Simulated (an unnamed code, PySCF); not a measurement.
System: C4H9O, net charge 0, doublet state. SMILES: CC(C)C[O]
Geometry: optimised at B3LYP-D3(BJ)/def2-TZVP (unnamed code).

Property: atomisation energy, in kcal/mol. Conventions: 6-311+G** with 5d; atomisation electronic, to ground-state atoms; spin-orbit terms left out; UHF or UKS for open shells; dispersion terms only where a functional's name holds one; valence correlation only; non-relativistic; six Cartesian d functions in 6-31G* and its kin unless marked 5d. Basis-set limits of correlation are two-point, X^-3; Hartree-Fock from the larger set. First-principles rows: single points at B3LYP-D3(BJ) geometries (unnamed code).

Coupled cluster (unnamed code) is a level with limits of its own, used here on species with T1 under 0.025 (0.045 for open shells) and stable references: CCSD(T)/CBS(cc-pVTZ,cc-pVQZ).

Value to compare with, CCSD(T)/CBS(cc-pVTZ,cc-pVQZ) (unnamed code): 1286.1 kcal/mol.

| level | program | atomisation energy (kcal/mol) | difference |
|---|---|---|---|
| PBE/def2-SVP | unnamed code | 1323.3 | 37.2 |
| BLYP/6-31G* | unnamed code | 1281.2 | -4.9 |
| BP86/def2-SVP | PySCF | 1333.1 | 47.0 |
| B3LYP/6-31G* | unnamed code | 1287.4 | 1.3 |
| B3LYP/6-31+G* | unnamed code | 1277.0 | -9.1 |
| B3LYP/6-31G** | unnamed code | 1295.3 | 9.2 |
| M06-2X/6-31G* (5d) | PySCF | 1293.8 | 7.7 |
| M06-2X/6-311+G** | PySCF | 1281.9 | -4.2 |
| MP2/STO-3G | unnamed code | 1305.2 | 19.1 |
| MP2/6-31G* | unnamed code | 1189.0 | -97.1 |
| B3LYP-D3(BJ)/def2-TZVPD | unnamed code + dftd3 | 1291.9 | 5.8 |
| wB97X-V/def2-TZVPD | unnamed code | 1290.9 | 4.8 |
| B2PLYP-D3(BJ)/def2-TZVPD | unnamed code + dftd3 | 1276.4 | -9.7 |

Among the 10 habitual levels, MP2/6-31G* lies farthest from CCSD(T)/CBS(cc-pVTZ,cc-pVQZ) (unnamed code) (-97.1 kcal/mol) and B3LYP/6-31G* nearest (1.3); 6 of 10 lie above it, and their mean absolute difference is 23.7 kcal/mol, the median 9.1. One case shows no general order.

The levels are drawn from those run, B3LYP/6-31G* more often than the rest, none by its result; left out are runs that failed, that the program found above a lower state of the same kind, or whose <S^2> lies over 0.5 above the pure value.
